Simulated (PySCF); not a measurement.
# Radiative rates from a computed spectrum

C2H11NSi2.
SMILES: `C[SiH](C)[SiH2]N`

Level of theory: TDDFT CAM-B3LYP/def2-SVPD, vertical, gas phase, core orbitals frozen in the response (PySCF 2.14.0, density-fitted response routines). The structure is a single GFN2-xTB conformer in the gas phase; no vibrational or solvent corrections. Torsions of this conformer, `[CH3:1][SiH:2]([CH3:3])[SiH2:4][NH2:5]`: C1–Si2–Si4–N5 64°, H–N5–Si4–Si2 -172°, H–N5–Si4–Si2 51°.

A / s⁻¹ = 0.6670 f (ν̃ / cm⁻¹)² and τ = 1/A in vacuum; |μ| follows from f = (2/3) ΔE |μ|² (atomic units, 1 au = 2.5417 D); ∫σ dE = 109.76 f Mb·eV.

The rates are for emission to S0 at the absorption energy, with no other channel.

Energies and rates of the computed singlets with f of 0.002 or more:

```tsv
state	ν̃ (cm⁻¹)	A (s⁻¹)
S1	47530	1.06×10⁷
S2	55330	4.30×10⁷
S3	57030	1.29×10⁸
S4	60400	3.47×10⁷
S5	61360	7.61×10⁷
S6	62530	2.65×10⁸
S7	62580	3.79×10⁷
S8	63390	1.63×10⁷
```

Question: Go back from the rates to the oscillator strengths and transition dipoles.

Answer: f = A / (0.6670 ν̃²), and |μ| follows from f:

```tsv
state	f	|μ| (D)	τ	main configurations (H = HOMO, L = LUMO)
S1	0.0070	0.56	95 ns	H→L (90%)
S2	0.021	0.90	23 ns	H-1→L (55%), H→L+1 (26%)
S3	0.060	1.49	7.7 ns	H→L+1 (48%), H-1→L (30%)
S4	0.014	0.71	29 ns	H→L+2 (34%), H→L+3 (33%), H→L+5 (11%)
S5	0.030	1.02	13 ns	H→L+3 (43%), H→L+2 (22%), H→L+5 (10%)
S6	0.102	1.86	3.8 ns	H-2→L (39%), H-1→L+1 (22%), H→L+5 (9%)
S7	0.014	0.70	26 ns	H-1→L+1 (40%), H-2→L (33%)
S8	0.0061	0.45	61 ns	H→L+4 (30%), H-2→L (14%), H→L+7 (12%)
```

Question: By what factor does the largest A in the list exceed the smallest?

Answer: S6 has 25 times the rate of S1.

Question: Suppose S1 emitted 0.3 eV lower with the same transition dipole. How would A change?

Answer: At fixed |μ|, A goes as the cube of the energy: (5.59/5.89)³ = 0.85, which makes τ about 110 ns.

Question: How much energy does a mole of photons resonant with S6 carry?

Answer: 7.752 eV × 96.485 = 748 kJ/mol (179 kcal/mol).

On one thread, Intel Xeon at 2.70 GHz (x86_64), no GPU (shared host), this took 72 s of wall time and 0.90 GiB of memory at its peak.
